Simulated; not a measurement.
Task: Neutral radium, [Rn] 7s2. All-electron calculation, non-relativistic Kohn-Sham, r2SCAN, spin-polarised, spherical densities, point nucleus; meta-GGA in the generalised Kohn-Sham scheme. Program: a radial shooting solver on a logarithmic mesh with Libxc functionals. Every spin shell is full or empty, so the densities are truly spherical. Functionals are evaluated on that one density, not self-consistently. Rank these exchange functionals by their error against the exact value of the orbitals, and give that value: LDA, B88, PBE, PBEsol, revPBE, RPBE, PW91, PW86, WC, AM05, EV93, APBE, SCAN, MVS.

Result: Exact: -401.334 hartree. From best to worst, with 100 (|E| - |E exact|)/|E exact| (equal figures are ties): SCAN 0.00, PW91 0.00, B88 +0.01, MVS +0.03, APBE +0.18, RPBE -0.28, revPBE -0.31, PBE -0.38, PW86 -0.46, EV93 -0.59, WC -0.64, PBEsol -1.78, AM05 -3.52, LDA -3.70.

Run time: the calculation behind this took 0.28 s of wall time on one thread (processor not recorded).
